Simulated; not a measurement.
`CC(=O)CC=O` + `OB(F)F` → `CC(=O)OB(F)F` + acetaldehyde  (substitution at a C–C bond)

Isolated molecules relaxed with PBE0-D4/def2-TZVP; ΔE leaves out vibrations. CBS: MP2 limit from def2 TZ/QZ plus the TZ coupled-cluster correction, frozen cores. This one scheme is used for every species. Functionals use def2-TZVPP. Each species was taken in one conformer, which may not be the lowest.

`CC(=O)CC=O`:

```xyz
12

C     1.588   -0.671    0.196
C     0.287   -0.148    0.727
O    -0.172   -0.478    1.790
C    -0.477    0.813   -0.170
C    -1.781    0.176   -0.592
O    -2.138    0.083   -1.731
H     2.279    0.160    0.024
H     1.425   -1.149   -0.775
H     2.025   -1.380    0.897
H     0.080    1.122   -1.054
H    -0.727    1.687    0.441
H    -2.390   -0.217    0.246
```

`OB(F)F`:

Cartesian coordinates in Å:
```
O -0.105 0.842 0.560
B -0.118 -0.363 -0.038
F -0.889 -1.317 0.442
F 0.625 -0.633 -1.105
H 0.486 1.471 0.140
```

`CC(=O)OB(F)F`:

Cartesian coordinates in Å:
```
C -0.771 0.207 -1.447
C 0.338 -0.086 -0.493
O 1.370 -0.622 -0.742
O 0.044 0.394 0.762
B 0.580 -0.100 1.916
F 1.052 -1.320 2.028
F 0.543 0.670 2.982
H -0.975 1.280 -1.451
H -1.682 -0.293 -1.114
H -0.498 -0.130 -2.443
```

`CC=O`:

```xyz
7

C     0.069    0.249    0.592
C    -0.081   -0.355   -0.766
O     0.138   -1.505   -1.031
H     0.782    1.078    0.544
H     0.403   -0.494    1.314
H    -0.888    0.679    0.906
H    -0.422    0.347   -1.559
```

Question: Is it downhill or uphill in electronic energy at CCSD(T)/CBS, and by how much? (Best estimate.)

Answer: Computed: Downhill: ΔE = -8.0 kJ/mol.

Question: What do these levels give: revPBE-D4, PBE0-D4, ωB97M-V, revPBE, PBE0, r2SCANh, r2SCAN0, HF/def2-SVP, CCSD(T)/def2-SVP, HF/def2-QZVPP, MP2/def2-QZVPP, CCSD/CBS(def2)? (An estimate is asked.)

Answer: the program gave: revPBE-D4 -11.6, PBE0-D4 -13.7, ωB97M-V -15.0, revPBE -14.7, PBE0 -14.9, r2SCANh -17.7, r2SCAN0 -17.4, HF/def2-SVP -31.0, CCSD(T)/def2-SVP -20.0, HF/def2-QZVPP -24.7, MP2/def2-QZVPP -6.7, CCSD/CBS(def2) -8.7 kJ/mol.

Largest T1 diagnostic among the species: 0.015.

In def2-TZVPP, CCSD(T) changes the Hartree–Fock value by +13.8 kJ/mol (the triples alone add +0.7 kJ/mol) and MP2 changes it by +16.4 kJ/mol. Leaving LDA and LC-ωPBE aside and taking each functional with its dispersion term where it has one, the values, not all of them listed here, spread over 7.2 kJ/mol, from B97M-V to revPBE-D4. At CCSD(T), def2-SVP lies −12.0 kJ/mol from the extrapolated value and def2-TZVPP −2.6 kJ/mol.

Wall-clock times of runs on species here (5 to 12 atoms): LC-wPBE/def2-TZVPP single point (3 runs), 0.8 to 1.5 s each; PBE-D4/def2-TZVPP single point (4 runs), 0.8 to 1.7 s each; CCSD(T)/def2-SVP single point (4 runs), 0.55 to 4.9 s each; MP2/def2-QZVPP single point (2 runs), 13 to 18 s each; CCSD(T)/def2-TZVPP single point (4 runs), 7 to 75 s each; CCSD(T)/def2-QZVPP single point, 68 s. They ran on 4 threads of various Arm Neoverse and Intel Xeon processors. The hosts were shared with other jobs. The program was a development build.
